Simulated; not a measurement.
Redistribution: CBr2ClF + C3H5F → CHBrClF + C3H4BrF

Species: CBr2ClF `FC(Cl)(Br)Br`, singlet; C3H5F (allyl fluoride) `C=CCF`, singlet; CHBrClF (bromochlorofluoromethane) `FC(Cl)Br`, singlet; C3H4BrF `FC/C=C\Br`, singlet. The partners trade Br for H; both sit on C, so the bond types are kept.

Shapes, held fixed at every level: PBE0-D4/def2-TZVP. Flexible molecules stand in one conformer, not always the lowest. Programs: an electronic-structure code. Electronic energies: no zero-point or thermal term.

| level | kind | ΔE (kJ/mol) | less CCSD(T)/def2-TZVPP |
| --- | --- | --- | --- |
| HF/def2-TZVPP | Hartree–Fock | -46.3 | -11.8 |
| PBE-D4/def2-TZVPP | GGA | -31.2 | +3.3 |
| PBE0-D4/def2-TZVPP | global hybrid | -35.8 | -1.3 |
| wB97X-V/def2-TZVPP | range-separated hybrid | -33.3 | +1.2 |
| MP2/def2-TZVPP | perturbation theory | -31.5 | +3.0 |
| CCSD/def2-TZVPP | coupled cluster or CI | -37.2 | -2.7 |
| CCSD(T)/def2-TZVPP | coupled cluster or CI | -34.5 | 0.0 |

The highest level, CCSD(T)/def2-TZVPP, gives ΔE = -34.5 kJ/mol; the levels span -46.3 to -31.2. The column of differences is taken from that level and isn't an error. No measured value is set beside it here. Relativity is left out for Br. Outer-core shells of Br are correlated in most correlated rows, in sets that cover them unevenly.

Run times: 19 timed runs behind this (inputs of 5 to 9 atoms) needed 1.5 s to 3.1 min of wall time each (median 5.5 s), on 1 to 4 threads of AMD EPYC 9R45 (Zen 5) or Arm Neoverse V2 (where recorded). Some hosts were shared with other jobs. The program was a development build.
